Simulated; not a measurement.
Results of a calculation; reference values are marked as such.
Q: The mean radii <r> (bohr) of the occupied orbitals of an atom or ion are listed with their occupations. Level of theory: scalar-relativistic Kohn-Sham, PW91, spin-polarised, spherical densities, point nucleus (a radial shooting solver on a logarithmic mesh with Libxc functionals).

| orbital | occ. | <r> |
|---|---|---|
| 1s down | 1 | 0.01320 |
| 1s up | 1 | 0.01320 |
| 2s up | 1 | 0.05541 |
| 2s down | 1 | 0.05541 |
| 2p up | 3 | 0.05199 |
| 2p down | 3 | 0.05199 |
| 3s up | 1 | 0.1431 |
| 3s down | 1 | 0.1430 |
| 3p up | 3 | 0.1479 |
| 3p down | 3 | 0.1479 |
| 3d up | 5 | 0.1347 |
| 3d down | 5 | 0.1347 |
| 4s up | 1 | 0.3091 |
| 4s down | 1 | 0.3091 |
| 4p up | 3 | 0.3341 |
| 4p down | 3 | 0.3341 |
| 4d up | 5 | 0.3462 |
| 4d down | 5 | 0.3462 |
| 4f up | 7 | 0.3405 |
| 4f down | 7 | 0.3404 |
| 5s up | 1 | 0.6396 |
| 5s down | 1 | 0.6381 |
| 5p up | 3 | 0.7220 |
| 5p down | 3 | 0.7198 |
| 5d up | 5 | 0.8449 |
| 5d down | 5 | 0.8420 |
| 6s up | 1 | 1.412 |
| 6s down | 1 | 1.425 |
| 6p up | 3 | 1.767 |
| 6p down | 3 | 1.804 |
| 7s up | 1 | 4.056 |
| 7s down | 1 | 4.254 |
| 5f up | 6 | 1.409 |

Name the element and its charge. Open shells, if any, are filled with parallel spins first.

A: Z = 94, plutonium, charge 0: Pu in [Rn] 5f6 7s2. The 1s radius gives Z: for a bare nucleus <r> = (2 gamma + 1)/(2Z) with gamma = sqrt(1 - (Z/c)^2), 0.01306 bohr for Z = 94, and screening makes it slightly larger (0.01320 here). The occupations add up to 94, and the charge is Z minus that.

The calculation behind this took 0.53 s on one thread (processor not recorded).
